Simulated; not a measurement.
A set of 12 reactions (atomization), with CCSD(T)/CBS values in kJ/mol:

```csv
reaction,ΔE
`C1O[AsH]PS1` → As• + C• + 4 H• + O• + P• + S•,2911.7
`N/C(Cl)=N/[SiH3]` → C• + Cl• + 5 H• + 2 N• + Si•,3467.9
`C=C([SiH3])[TeH]` → 2 C• + 6 H• + Si• + Te•,3350.9
`C[CH]([SiH3])[AlH][F]` → Al• + 2 C• + F• + 8 H• + Si•,4586.0
`[OH][Zn][NH]B[SiH3]` → B• + 6 H• + N• + O• + Si• + Zn (atom),3495.2
`C=NC(=N)[TeH]` → 2 C• + 4 H• + 2 N• + Te•,3287.8
`CCCCCCCC(C)=O` → 9 C• + 18 H• + O•,11476.2
`C[Si]1(Br)CN1` → Br• + 2 C• + 6 H• + N• + Si•,4000.2
`C/N=C(\C)NC` → 4 C• + 10 H• + 2 N•,6260.1
`C/C(Cl)=C\I` → 3 C• + Cl• + 4 H• + I•,3340.8
`C/N=C(/S)Cl` → 2 C• + Cl• + 4 H• + N• + S•,3243.4
`C[Si]1(N)CO1` → 2 C• + 7 H• + N• + O• + Si•,4580.9
```

Calculated with an electronic-structure code (gas phase, PBE0-D4/def2-TZVP geometries, no zero-point term in ΔE). CCSD(T)/CBS is the MP2 limit (def2-TZVPP, def2-QZVPP) plus CCSD(T) − MP2 in def2-TZVPP, frozen cores. This one scheme is used for every species, atoms too. For atomizations the MP2-based limit and the directly extrapolated one differ by several kJ/mol either way, and by 10 to 25 for some Ge, Se and Sn compounds, so smaller differences from it don't rank the levels. Double bonds are as drawn, so ΔE can hold a change between cis and trans. DFT in def2-TZVPP. No spin–orbit coupling; open shells (•) take unrestricted orbitals. Spin–orbit coupling would lower the free atoms: a little for Al, B, C, Cl, F, O, S, Si; clearly for Br; strongly for I, Te. Elements past krypton have def2 core potentials. For As, Br, I, Te outer-core shells are correlated without core-valence functions, so the limit isn't a true one: a few kJ/mol of doubt a bond, and 10 to 20 or more in all where bonds break to atoms. Scalar relativity is left out up to krypton. One conformer a species, not always the lowest.

(1) Give the mean, mean absolute and largest difference (level minus CCSD(T)/CBS, kJ/mol) for: LDA (SPW92), revPBE-D4, BLYP-D4, r2SCAN0-D4, B2PLYP, BHLYP, CAM-B3LYP, HF/def2-SVP, MP2/def2-SVP, CCSD/def2-SVP, HF/def2-TZVPP, MP2/def2-QZVPP, SCS-MP2/def2-QZVPP, HF/CBS(def2). (Estimate.)

The largest T1 diagnostic in the set is 0.018, for Al• (customary mark 0.045).

CCSD(T)/CBS is a level of theory with its own doubt, and the functionals carry their triple-zeta basis error, so these figures describe this set and don't rank the functionals.

Results:

(1) The program gave:
```json
{"level": "LDA (SPW92)", "mean": "685.3", "mean absolute": "685.3", "largest": "1595.3"}
{"level": "revPBE-D4", "mean": "3.4", "mean absolute": "39.0", "largest": "-84.1"}
{"level": "BLYP-D4", "mean": "8.6", "mean absolute": "36.6", "largest": "83.4"}
{"level": "r2SCAN0-D4", "mean": "-61.4", "mean absolute": "61.4", "largest": "-103.5"}
{"level": "B2PLYP", "mean": "-49.1", "mean absolute": "49.1", "largest": "-104.5"}
{"level": "BHLYP", "mean": "-170.1", "mean absolute": "170.1", "largest": "-332.5"}
{"level": "CAM-B3LYP", "mean": "-6.2", "mean absolute": "17.0", "largest": "39.7"}
{"level": "HF/def2-SVP", "mean": "-1284.3", "mean absolute": "1284.3", "largest": "-2702.2"}
{"level": "MP2/def2-SVP", "mean": "-218.2", "mean absolute": "218.2", "largest": "-314.8"}
{"level": "CCSD/def2-SVP", "mean": "-319.3", "mean absolute": "319.3", "largest": "-505.6"}
{"level": "HF/def2-TZVPP", "mean": "-1303.3", "mean absolute": "1303.3", "largest": "-2857.1"}
{"level": "MP2/def2-QZVPP", "mean": "20.2", "mean absolute": "23.6", "largest": "49.9"}
{"level": "SCS-MP2/def2-QZVPP", "mean": "12.6", "mean absolute": "14.8", "largest": "30.3"}
{"level": "HF/CBS(def2)", "mean": "-1295.0", "mean absolute": "1295.0", "largest": "-2847.0"}
```

Wall-clock times of runs on species here (9 to 28 atoms): BLYP-D4/def2-TZVPP single point (12 runs), 1.1 to 4.9 s each on 4 threads, plus one NVIDIA H100 GPU for one of the runs; PBE-D4/def2-TZVPP single point (12 runs), 1.4 to 6 s each on 4 threads, plus one NVIDIA H100 GPU for one of the runs; r2SCAN0-D4/def2-TZVPP single point (12 runs), 2.2 to 13 s each on 4 threads, plus one NVIDIA H100 GPU for one of the runs; CCSD(T)/def2-SVP single point (11 runs), 2.7 to 13 s each on 4 threads, plus one NVIDIA H100 GPU for one of the runs; PBE0-D4/def2-TZVP relaxation (12 runs), 14 s to 1.8 min each on 4 threads, plus one NVIDIA H100 GPU for one of the runs; CCSD(T)/def2-TZVPP single point (11 runs), 57 s to 6.3 min each on 4 threads, plus one NVIDIA H100 GPU for one of the runs. They ran on various AMD EPYC, Arm Neoverse and Intel Xeon processors. The hosts and some GPUs were shared with other jobs. The program was a development build.
